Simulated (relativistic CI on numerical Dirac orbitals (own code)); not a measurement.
# The 6d ions of charge 6+

Method of calculation: Dirac-Coulomb-Breit CI, KLI orbitals optimised for each configuration, QED by a radiative potential, valence Slater integrals scaled by 0.85 (own radial code, finite nucleus).

Each species is treated in one configuration, given outside its closed core, with all valence electrons in the open shell. Radial values are for the open shell of highest l, unscaled and averaged over j; ζ includes the Breit term. Labels give the leading LS character, summed over repeated terms.

```csv
Ion,Configuration,Its lowest level,LS weight (%),⟨r⟩ (bohr),⟨r²⟩ (bohr²),F² (cm⁻¹),F⁴ (cm⁻¹),Next level,E (cm⁻¹)
Bh6+,6d,2D_3/2,100,1.696,3.223,,,2D_5/2,18627
Hs6+,6d2,3F_2,81,1.65,3.051,65580,44720,3P_0,15781
Mt6+,6d3,4F_3/2,62,1.605,2.887,67360,45950,4F_5/2,16424
Ds6+,6d4,3P_0,54,1.562,2.735,69150,47190,5D_1,17501
Rg6+,6d5,J = 5/2 (mixed),31,1.521,2.595,70950,48430,J = 5/2 (mixed),18457
Cn6+,6d6,?,?,?,?,?,?,?,?
```

Task: Fill in the row of Cn6+.

Result: Its lowest level J = 4 (mixed); LS weight (%) 46; ⟨r⟩ (bohr) 1.482; ⟨r²⟩ (bohr²) 2.465; F² (cm⁻¹) 72740; F⁴ (cm⁻¹) 49670; Next level J = 2 (mixed); E (cm⁻¹) 6435.6.

Timing: 6 timed runs behind this took 0.19 to 0.2 s of wall time each (median 0.19 s), on one thread (processor not recorded).
